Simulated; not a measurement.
Computed with an electronic-structure code on PBE0-D4/def2-TZVP structures; ΔE is electronic, products minus reactants. CCSD(T)/CBS adds triple-zeta CCSD(T) − MP2 to the extrapolated MP2 energy (def2 sets, frozen cores). Functionals use def2-TZVPP. B3LYP here is the variant with VWN-RPA as its local correlation; programs differ in this. HSE06 is defined as in plane-wave codes. For Ge outer-core shells are correlated without core-valence functions, which leaves a few kJ/mol of doubt a bond. Scalar relativity is left out up to krypton. One conformer a species, not always the lowest.

Consider the formal exchange of groups at a C–O bond: `CO[SiH]([SiH3])S` + `CO[SiH2][GeH3]` → `CO[SiH](C)[GeH3]` + `O[SiH]([SiH3])S`.

`CO[SiH]([SiH3])S`:

Cartesian coordinates in Å:
```
C -2.256 0.655 -0.115
O -1.072 0.077 0.394
Si 0.246 -0.248 -0.528
Si 1.828 -1.188 0.906
S 1.046 1.482 -1.506
H -2.695 0.032 -0.903
H -2.065 1.652 -0.522
H -2.972 0.738 0.704
H -0.124 -1.108 -1.688
H 2.980 -1.682 0.105
H 2.310 -0.137 1.843
H 1.259 -2.316 1.690
H 1.515 2.044 -0.378
```

`CO[SiH2][GeH3]`:

Cartesian coordinates in Å:
```
C 0.995 1.394 -1.031
O 0.299 0.247 -1.460
Si 0.079 -1.073 -0.501
Ge -1.203 -0.578 1.452
H 1.043 2.095 -1.866
H 0.485 1.886 -0.194
H 2.018 1.152 -0.720
H -0.623 -2.074 -1.340
H 1.396 -1.625 -0.066
H -0.502 0.462 2.346
H -1.392 -1.856 2.288
H -2.594 -0.029 1.093
```

`CO[SiH](C)[GeH3]`:

Cartesian coordinates in Å:
```
C 0.770 0.904 2.039
O 0.723 -0.233 1.211
Si -0.434 -0.456 0.057
C -0.155 -2.145 -0.668
Ge -0.316 1.242 -1.622
H 1.577 0.768 2.762
H -0.169 1.042 2.588
H 0.972 1.815 1.463
H -1.785 -0.368 0.691
H -0.911 -2.367 -1.425
H 0.829 -2.209 -1.137
H -0.215 -2.908 0.112
H -0.456 2.659 -1.033
H -1.450 1.063 -2.650
H 1.020 1.191 -2.388
```

`O[SiH]([SiH3])S`:

Cartesian coordinates in Å:
```
O -1.469 -1.129 0.532
Si -0.033 -0.627 -0.100
Si -0.214 1.684 -0.386
S 1.629 -1.012 1.205
H -1.506 -2.011 0.907
H 0.281 -1.352 -1.362
H 0.947 2.164 -1.181
H -0.201 2.351 0.943
H -1.471 2.036 -1.097
H 2.038 -2.103 0.538
```

```csv
level,ΔE (kcal/mol),difference from CCSD(T)/CBS
LDA (SPW92),-23.1,0.5
PBE-D4,-22.7,0.9
revPBE-D4,-22.3,1.3
r2SCAN-D4,-23.4,0.2
B97M-V,-23.1,0.5
PBE0-D4,-23.1,0.5
B3LYP-D4,-21.5,2.1
r2SCANh-D4,-23.6,0.0
r2SCAN0-D4,-23.7,-0.1
HSE06-D4,-23.1,0.5
BHLYP-D4,-21.5,2.1
CAM-B3LYP-D4,-21.5,2.1
ωB97X-V,-21.8,1.8
ωB97M-V,-23.2,0.4
PBE-QIDH,-23.7,-0.1
PBE,-22.7,0.9
BLYP,-20.8,2.8
r2SCAN,-23.4,0.2
PBE0,-23.1,0.5
B3LYP,-21.3,2.3
r2SCANh,-23.6,0.0
HSE06,-23.1,0.5
BHLYP,-21.3,2.3
CAM-B3LYP,-21.4,2.2
LC-ωPBE,-23.4,0.2
HF/def2-SVP,-16.5,7.1
MP2/def2-SVP,-19.7,3.9
CCSD/def2-SVP,-17.7,5.9
CCSD(T)/def2-SVP,-17.6,6.0
HF/def2-TZVPP,-19.4,4.2
MP2/def2-TZVPP,-24.2,-0.6
SCS-MP2/def2-TZVPP,-22.2,1.4
CCSD/def2-TZVPP,-22.4,1.2
CCSD(T)/def2-TZVPP,-22.6,1.0
HF/def2-QZVPP,-19.4,4.2
MP2/def2-QZVPP,-24.7,-1.1
SCS-MP2/def2-QZVPP,-22.8,0.8
HF/CBS(def2),-19.4,4.2
MP2/CBS(def2),-25.1,-1.5
CCSD/CBS(def2),-23.4,0.2
CCSD(T)/CBS,-23.6,0
```

Largest T1 diagnostic among the species: 0.012.

In def2-TZVPP, CCSD(T) changes the Hartree–Fock value by −3.2 kcal/mol (the triples alone add −0.2 kcal/mol) and MP2 changes it by −4.7 kcal/mol. Leaving LDA and LC-ωPBE aside and taking each functional with its dispersion term where it has one, the values, not all of them listed here, spread over 2.7 kcal/mol, from r2SCAN0-D4 to BLYP-D4. At CCSD(T), def2-SVP lies +6.0 kcal/mol from the extrapolated value and def2-TZVPP +1.0 kcal/mol.

CCSD(T)/CBS has its own doubt, a few kJ/mol and more with outer-core shells, so smaller differences from it don't rank the levels.

Wall times of runs on species here (10 to 15 atoms): BLYP-D4/def2-TZVPP single point (4 runs), 1.7 to 9 s each; PBE0-D4/def2-TZVPP single point (4 runs), 3 to 14 s each; r2SCAN-D4/def2-TZVPP single point (4 runs), 4.3 to 18 s each; wB97X-V/def2-TZVPP single point (4 runs), 7 to 25 s each; wB97M-V/def2-TZVPP single point (4 runs), 11 to 39 s each; CCSD(T)/def2-TZVPP single point (4 runs), 3.8 to 7.9 min each. They ran on 2 to 8 threads of various AMD EPYC and Arm Neoverse processors (where recorded). Some hosts were shared, so the times are rough. The program was a development build.
